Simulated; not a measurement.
Results of a calculation; reference values are marked as such.
Task: The berkelium ion Bk4+, [Rn] 5f7. Code: a radial shooting solver on a logarithmic mesh with Libxc functionals. Model: non-relativistic Kohn-Sham, exchange-only B88, spin-polarised, spherical densities, point nucleus. Every spin shell is full or empty, so the densities are truly spherical. Functionals are evaluated on that one density, not self-consistently. Rank these exchange functionals by their error against the exact value of the orbitals, and give that value: LDA, B88, PBE, revPBE, PW91, PW86, OPTX, WC, SOGGA, B86b, EV93, APBE, TPSS, TASK, MVS.

Result: Exact: -469.217 hartree. From best to worst, with 100 (|E| - |E exact|)/|E exact| (equal figures are ties): PW91 +0.02, MVS +0.03, B86b -0.03, B88 +0.04, APBE +0.19, revPBE -0.27, PBE -0.35, PW86 -0.47, TPSS -0.49, EV93 -0.57, WC -0.59, SOGGA -1.68, TASK -1.69, OPTX +2.10, LDA -3.50.

The calculation behind this took 0.43 s of wall time on one thread (processor not recorded).
